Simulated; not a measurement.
A set of 12 reactions (redistribution), with CCSD(T)/CBS values in kJ/mol:

```tsv
reaction	ΔE
`[OH][GeH]` + `CS[SiH2]S` → `C[S][Ge][OH]` + `[SiH3]S`	-51.2
`O[SiH2]S[SiH3]` + `[AlH2][O][SiH2]S` → `O[SiH2]O[SiH2]S` + `[AlH2][S][SiH3]`	-19.2
`[NH2][Ga]([NH2])[Br]` + `C=N[SiH](N)O` → `[NH2][Ga]([NH2])[NH2]` + `C=N[SiH](O)Br`	64.5
`[CH3][SnH]([OH])[F]` + `[CH3][GeH]([NH2])[SH]` → `[CH3][SnH]([NH2])[OH]` + `[CH3][GeH]([F])[SH]`	5.5
`[NH2][Zr]([NH2])([F])[I]` + `[NH2][Ti]([OH])([OH])[OH]` → `[NH2][Zr]([NH2])([NH2])[F]` + `[OH][Ti]([OH])([OH])[I]`	16.0
`[SiH3][NH][GeH3]` + `CO[SiH2][SnH3]` → `CO[SiH2][GeH3]` + `[SiH3][NH][SnH3]`	11.4
`O[Si@@H](F)N[Si@@H](O)F` + `NB(F)Cl` → `O[SiH](F)N[Si](O)(F)F` + `NBCl`	-34.2
`C=C(F)[SiH2][SeH]` + `OBN[SiH3]` → `[SiH3]NB[SeH]` + `C=C(F)[SiH2]O`	29.2
`C=C[SiH2]O[SiH](F)F` + `[AlH2][S][SiH3]` → `C=C[SiH2][S][AlH2]` + `F[SiH](F)O[SiH3]`	1.6
`[BH2][AlH][O]C` + `C[Si](F)(Cl)[SeH]` → `C[O][AlH][SeH]` + `B[Si](C)(F)Cl`	-70.4
`F[CH2][AlH][GeH3]` + `COCS[SiH3]` → `C[O][AlH][CH2]F` + `[SiH3]S[CH2][GeH3]`	-157.3
`[SeH][SiH2][SeH]` + `[SiH3]P` → `[SiH3][SiH2][SeH]` + `P[SeH]`	66.7
```

Computed with an electronic-structure code on PBE0-D4/def2-TZVP structures; ΔE is electronic, products minus reactants. CCSD(T)/CBS is the MP2 limit (def2-TZVPP, def2-QZVPP) plus CCSD(T) − MP2 in def2-TZVPP, frozen cores. This one scheme is used for every species. DFT in def2-TZVPP. B3LYP here is the variant with VWN-RPA as its local correlation; programs differ in this. Elements past krypton have def2 core potentials. For Br, Ga, Ge, I, Se, Sn, Ti, Zr outer-core shells are correlated without core-valence functions, which leaves a few kJ/mol of doubt a bond. Scalar relativity is left out up to krypton. One conformer a species, not always the lowest.

**Question.** Give the mean, mean absolute and largest difference (level minus CCSD(T)/CBS, kJ/mol) for: PBE-D4, r2SCAN-D4, ωB97M-V, B2PLYP, r2SCAN, B3LYP, HF/def2-TZVPP, MP2/def2-TZVPP, CCSD(T)/def2-TZVPP, HF/def2-QZVPP, MP2/def2-QZVPP, SCS-MP2/def2-QZVPP, MP2/CBS(def2), CCSD/CBS(def2). (Best estimate.)

**Answer.** Computed: 
```
             level  mean  mean absolute  largest
            PBE-D4   3.0            5.7     26.0
         r2SCAN-D4   1.6            3.6     11.8
           ωB97M-V   2.5            2.7      7.9
            B2PLYP   0.1            3.1      7.3
            r2SCAN   1.5            3.7     11.5
             B3LYP   1.1            4.5      8.3
     HF/def2-TZVPP   2.3            5.5     22.1
    MP2/def2-TZVPP  -0.8            3.9    -11.4
CCSD(T)/def2-TZVPP   0.6            2.0      6.5
     HF/def2-QZVPP   1.9            5.2     20.9
    MP2/def2-QZVPP  -1.3            3.2    -13.3
SCS-MP2/def2-QZVPP  -1.0            2.5    -12.1
     MP2/CBS(def2)  -1.4            3.3    -13.5
    CCSD/CBS(def2)   0.5            1.2      4.5
```

The largest T1 diagnostic in the set is 0.024, for `[NH2][Ti]([OH])([OH])[OH]` (customary mark 0.02).

CCSD(T)/CBS is a level of theory with its own doubt, and the functionals carry their triple-zeta basis error, so these figures describe this set and don't rank the functionals.

Wall-clock times of runs on species here (4 to 13 atoms): PBE-D4/def2-TZVPP single point (47 runs), 0.88 to 9 s each on 2 to 4 threads, plus one NVIDIA H100 GPU for 4 of the runs; r2SCAN-D4/def2-TZVPP single point (47 runs), 1.7 to 16 s each on 2 to 4 threads, plus one NVIDIA H100 GPU for 4 of the runs; wB97M-V/def2-TZVPP single point (47 runs), 2.7 to 49 s each on 2 to 4 threads, plus one NVIDIA H100 GPU for 4 of the runs; CCSD(T)/def2-QZVPP single point (4 runs), 2 to 32 s each on one NVIDIA H100 GPU, with 2 threads; PBE0-D4/def2-TZVP relaxation (47 runs), 7.5 s to 3.9 min each on 2 to 4 threads, plus one NVIDIA H100 GPU for 5 of the runs; PBE0-D4/def2-TZVP vibrational analysis (27 runs), 14 s to 5.7 min each on 2 to 4 threads, plus one NVIDIA H100 GPU for one of the runs. They ran on various AMD EPYC, Arm Neoverse and Intel Xeon processors (where recorded). Some hosts and some GPUs were shared, and the program was a development build.
